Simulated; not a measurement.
Question: The mean radii <r> (bohr) of the occupied orbitals of an atom or ion are listed with their occupations. All-electron calculation, Dirac Kohn-Sham, PBEsol, spin-unpolarised, spherical densities, finite nucleus; Fermi nuclear charge, rms radius of each element as measured or else 0.836 A^(1/3) + 0.57 fm. Program: a radial shooting solver on a logarithmic mesh with Libxc functionals.

| orbital | occ. | <r> |
|---|---|---|
| 1s1/2 | 2 | 0.01070 |
| 2s1/2 | 2 | 0.04395 |
| 2p1/2 | 2 | 0.03455 |
| 2p3/2 | 4 | 0.04706 |
| 3s1/2 | 2 | 0.1157 |
| 3p1/2 | 2 | 0.1074 |
| 3p3/2 | 4 | 0.1297 |
| 3d3/2 | 4 | 0.1109 |
| 3d5/2 | 6 | 0.1171 |
| 4s1/2 | 2 | 0.2487 |
| 4p1/2 | 2 | 0.2446 |
| 4p3/2 | 4 | 0.2860 |
| 4d3/2 | 4 | 0.2781 |
| 4d5/2 | 6 | 0.2894 |
| 4f5/2 | 6 | 0.2695 |
| 4f7/2 | 8 | 0.2749 |
| 5s1/2 | 2 | 0.4970 |
| 5p1/2 | 2 | 0.5074 |
| 5p3/2 | 4 | 0.5911 |
| 5d3/2 | 4 | 0.6328 |
| 5d5/2 | 6 | 0.6592 |
| 6s1/2 | 2 | 1.045 |
| 6p1/2 | 2 | 1.130 |
| 5f5/2 | 6 | 0.8080 |
| 6p3/2 | 4 | 1.370 |
| 5f7/2 | 7 | 0.8283 |
| 6d3/2 | 4 | 1.864 |
| 7s1/2 | 2 | 2.597 |
| 7p1/2 | 1 | 3.123 |

Name the element and its charge. Open shells, if any, fill j = l - 1/2 first.

Answer: Z = 107, bohrium, charge +1: Bh+ in [Rn] 5f13 6d4 7s2 7p1. The 1s radius gives Z: for a bare nucleus <r> = (2 gamma + 1)/(2Z) with gamma = sqrt(1 - (Z/c)^2), 0.01051 bohr for Z = 107, and screening makes it slightly larger (0.01070 here). The occupations add up to 106, and the charge is Z minus that.

Time and hardware: the run behind this needed 0.29 s on one thread of Arm Neoverse N1. The host was shared with other jobs, which can slow a run.
